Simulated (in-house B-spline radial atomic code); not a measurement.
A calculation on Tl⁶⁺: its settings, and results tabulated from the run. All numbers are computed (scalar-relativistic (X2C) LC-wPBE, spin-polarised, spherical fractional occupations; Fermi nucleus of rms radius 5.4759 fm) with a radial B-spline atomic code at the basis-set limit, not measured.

Command:
```bash
python run_scf.py task.json out
```
Settings (nuclear radius in fm, mass in u):
```
Z                81
configuration    [Xe] 4f14 5d7
hamiltonian      x2c
method           lc_wpbe
spin_polarised   True
nucleus          fermi
rms_radius       5.4759
atomic_mass      204.97443
speed_of_light   137.035999084
```

Output (hartree, bohr):
```
 radial grid: 67 intervals, B-splines of order 8, outer radius 21.6418 bohr

 iter        energy (Eh)    residual
    1      -20234.128749    7.72e-01
    2      -20238.696701    2.59e-01
    3      -20239.825167    5.79e-02
    4      -20239.870834    2.06e-02
    5      -20239.877490    6.05e-03
    6      -20239.878053    2.11e-04
    7      -20239.878054    1.10e-04
    8      -20239.878054    2.88e-05
    9      -20239.878054    1.85e-06
   10      -20239.878054    2.29e-07

 total energy                    -20239.87805
 kinetic                           23463.4424
 electron-nucleus                 -50940.6806
 Hartree                            7620.7303
 exact exchange                      -16.4164
 exchange-correlation               -366.9538

 orbital      occ     eigenvalue          <r>       <r^2>       <1/r>       r_max
 1s up      1.000     -3137.3695    0.0154589 0.000338546     111.105    0.009028
 1s down    1.000     -3137.3698    0.0154589 0.000338545     111.105    0.009028
 2s up      1.000      -561.2453    0.0678707   0.0055204     26.1652     0.05795
 2s down    1.000      -561.2326    0.0678702  0.00552034     26.1655     0.05795
 2p up      3.000      -485.5975    0.0616824  0.00467046     20.9578     0.04763
 2p down    3.000      -485.5873    0.0616817  0.00467037     20.9581     0.04763
 3s up      1.000      -136.5294     0.176989   0.0359781     9.37115      0.1641
 3s down    1.000      -136.5249     0.176986   0.0359764     9.37119      0.1641
 3p up      3.000      -114.6238     0.178331   0.0369947     8.00149      0.1634
 3p down    3.000      -114.6187     0.178327   0.0369926     8.00154      0.1634
 3d up      5.000       -90.8379     0.162376   0.0308705     7.38363      0.1333
 3d down    5.000       -90.8286     0.162378   0.0308705      7.3835      0.1333
 4s up      1.000       -33.0540     0.391581    0.173235     3.91194      0.3695
 4s down    1.000       -33.0427     0.391621    0.173262     3.91105      0.3696
 4p up      3.000       -25.8237     0.416388    0.197203     3.39684      0.3885
 4p down    3.000       -25.8135     0.416392    0.197183     3.39629      0.3885
 4d up      5.000       -17.0557     0.439769    0.223385     3.01549      0.3959
 4d down    5.000       -17.0438     0.439667    0.223227     3.01556       0.396
 5s up      1.000        -8.0698     0.872595    0.851936     1.59879      0.8089
 5s down    1.000        -7.9917     0.869477    0.846195     1.60745      0.8064
 5p up      3.000        -6.0486     0.985862     1.09192     1.35626      0.8993
 5p down    3.000        -5.9418     0.981954     1.08399     1.36437      0.8955
 4f up      7.000        -7.4864      0.46709    0.261947     2.60661      0.3582
 4f down    7.000        -7.4698     0.465927    0.260277     2.61032      0.3582
 5d up      5.000        -3.6247      1.22348      1.6995     1.06123       1.074
 5d down    2.000        -3.2936      1.23262     1.73013     1.05594       1.073
```


Caution: exact exchange at fractional occupations of open shells leaves self-interaction of up to several eV.

One-electron X2C: radii and densities carry no picture-change correction, so inner-shell <1/r> comes out high (for 1s by about 2 % at Z = 33, 5 % at 54, 10 % at 75, 30 % at 118) and <r> low.

Cost: the run behind this needed 1.3 s (wall time) on one thread (processor not recorded).
